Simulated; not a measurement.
Task: Isoelectronic series with 31 electrons, each ion in its NIST ground configuration. Method: scalar-relativistic Kohn-Sham, LDA (Slater exchange, Perdew-Wang correlation), spin-polarised, spherical densities, point nucleus; open shells are filled with parallel spins first (spin-orbit coupling, left out, can overturn this in heavy ions); computed with a radial shooting solver on a logarithmic mesh with Libxc functionals. Total energies (hartree) and mean radii <r> (bohr) (* marks an orbital that is empty in some or all of the ions):

| ion | configuration | E (hartree) | 4d up* | 4p down* | 4p up | 4s down | 4s up |
|---|---|---|---|---|---|---|---|
| Tm38+ | [Ar] 3d10 4s2 4p1 | -12677.0437 | 0.4430 | 0.4468 | 0.4468 | 0.4370 | 0.4371 |
| W43+ | [Ar] 3d10 4s2 4p1 | -14901.5255 | 0.3989 | 0.4038 | 0.4039 | 0.3943 | 0.3944 |
| Po53+ | [Ar] 3d10 4s2 4p1 | -20013.4123 | 0.3324 | 0.3379 | 0.3379 | 0.3275 | 0.3276 |
| Ac58+ | [Ar] 3d10 4s2 4p1 | -22930.7800 | 0.3067 | 0.3119 | 0.3119 | 0.3007 | 0.3008 |
| Pu63+ | [Ar] 3d10 4s2 4p1 | -26115.1212 | 0.2846 | 0.2893 | 0.2894 | 0.2770 | 0.2771 |
| Es68+ | [Ar] 3d10 4s2 4p1 | -29592.5759 | 0.2653 | 0.2695 | 0.2695 | 0.2558 | 0.2559 |
| Rf73+ | [Ar] 3d10 4s2 4p1 | -33397.4221 | 0.2484 | 0.2519 | 0.2520 | 0.2367 | 0.2368 |
| Mt78+ | [Ar] 3d10 4s2 4p1 | -37576.3818 | 0.2335 | 0.2362 | 0.2363 | 0.2191 | 0.2192 |

Estimate the row of Au48+ ([Ar] 3d10 4s2 4p1).

Result: E (hartree) -17342.4902; 4d up* 0.3626; 4p down* 0.3681; 4p up 0.3681; 4s down 0.3583; 4s up 0.3584.

Cost: 9 timed runs behind this took 0.2 to 0.23 s of wall time each (median 0.21 s), on one thread (processor not recorded).
